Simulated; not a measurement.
Species: Ir LVI. Configuration: [Ar] 3d4. Calculated with a radial shooting solver on a logarithmic mesh with Libxc functionals: Dirac Kohn-Sham, PBEsol, spin-unpolarised, spherical densities, finite nucleus; open shells fill j = l - 1/2 first; Fermi nuclear charge, rms radius 5.4032 fm.

Unscreened Slater integrals over Kohn-Sham orbitals (hartree). Large and small components are both included. Empty in this configuration: 3d5/2.

F0(3d3/2,3d3/2): 5.7224
F2(3d3/2,3d3/2): 2.9356
F0(3d3/2,3p3/2): 5.2018
F2(3d3/2,3p3/2): 2.4469
G1(3d3/2,3p3/2): 2.4972
G3(3d3/2,3p3/2): 1.6872
F0(3d3/2,3p1/2): 5.4300
G1(3d3/2,3p1/2): 2.8836
F0(3d3/2,3s1/2): 5.2394
G2(3d3/2,3s1/2): 2.0327
F0(3d3/2,3d5/2): 5.6501
F2(3d3/2,3d5/2): 2.9107
G2(3d3/2,3d5/2): 2.8490
G4(3d3/2,3d5/2): 1.8432
F0(3p3/2,3p3/2): 4.9008
F2(3p3/2,3p3/2): 2.4392
F0(3p3/2,3p1/2): 5.0769
G2(3p3/2,3p1/2): 2.4442
F0(3p3/2,3s1/2): 4.9248
G1(3p3/2,3s1/2): 3.1874
F0(3p3/2,3d5/2): 5.1491
F2(3p3/2,3d5/2): 2.4571
G1(3p3/2,3d5/2): 2.5509
G3(3p3/2,3d5/2): 1.7243
F0(3p1/2,3p1/2): 5.2831
F0(3p1/2,3s1/2): 5.1031
G1(3p1/2,3s1/2): 3.1733
F0(3p1/2,3d5/2): 5.3692
G3(3p1/2,3d5/2): 1.8974
F0(3s1/2,3s1/2): 4.9600
F0(3s1/2,3d5/2): 5.1868
G2(3s1/2,3d5/2): 2.0663
F0(3d5/2,3d5/2): 5.5816
F2(3d5/2,3d5/2): 2.8903
F4(3d5/2,3d5/2): 1.8709

The run behind this took 0.07 s on one thread (processor not recorded).
